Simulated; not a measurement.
Reactions of AlClH5PSi (`P[SiH2][AlH][Cl]`).

Gas-phase electronic energies from the program, PBE0-D4/def2-TZVP geometries. CCSD(T)/CBS adds triple-zeta CCSD(T) − MP2 to the extrapolated MP2 energy (def2 sets, frozen cores). This one scheme is used for every species, atoms too. No spin–orbit coupling; open shells (•) take unrestricted orbitals. Spin–orbit coupling would lower the free atoms: a little for Al, Cl, Si. Each species was taken in one conformer, which may not be the lowest. Close contacts that the SMILES don't draw, and that count in the energies: Al···F 2.02 Å in `FC[SiH2][AlH][Cl]`.

| reaction | MP2/CBS(def2) (eV) |
| --- | --- |
| `P[SiH2][AlH][Cl]` + H₂O → `[OH][AlH][SiH2]P` + HCl | 0.35 |
| `P[SiH2][AlH][Cl]` + dimethyl ether → `COC[SiH2]P` + `[AlH2][Cl]` | 0.23 |
| `P[SiH2][AlH][Cl]` → Al• + Cl• + 5 H• + P• + Si• | 25.66 |
| `P[SiH2][AlH][Cl]` + NH₃ → `N[SiH2]P` + `[AlH2][Cl]` | -0.37 |
| `P[SiH2][AlH][Cl]` + `NCS` → `NCSP` + `[SiH3][AlH][Cl]` | -0.05 |
| `P[SiH2][AlH][Cl]` + HCl → `P[SiH2]Cl` + `[AlH2][Cl]` | -0.95 |
| `P[SiH2][AlH][Cl]` + fluoromethane → `FC[SiH2][AlH][Cl]` + PH₃ | 0.27 |
| `P[SiH2][AlH][Cl]` + `F[SiH3]` → `F[SiH2]P` + `[SiH3][AlH][Cl]` | 0.09 |
| `P[SiH2][AlH][Cl]` + silanol → `[SiH3]P` + `O[SiH2][AlH][Cl]` | 0.20 |
| `P[SiH2][AlH][Cl]` + acetylene → `C#C[SiH2][AlH][Cl]` + PH₃ | -0.12 |

Question: Give the CCSD(T)/CBS values in the same order. (Best estimate.)

Answer: Computed: 0.33, 0.29, 25.81, -0.29, -0.01, -0.84, 0.24, 0.06, 0.18, -0.10 eV.

Largest T1 diagnostic: 0.018, for Al•.

Wall times of runs on species here (2 to 14 atoms): PBE0-D4/def2-TZVP relaxation (23 runs), 0.65 s to 2.6 min each; PBE0-D4/def2-TZVP vibrational analysis (21 runs), 0.8 s to 3.3 min each. They ran on 2 to 4 threads of various AMD EPYC, Arm Neoverse and Intel Xeon processors (where recorded). Some hosts were shared, so the times are rough. The program was a development build.
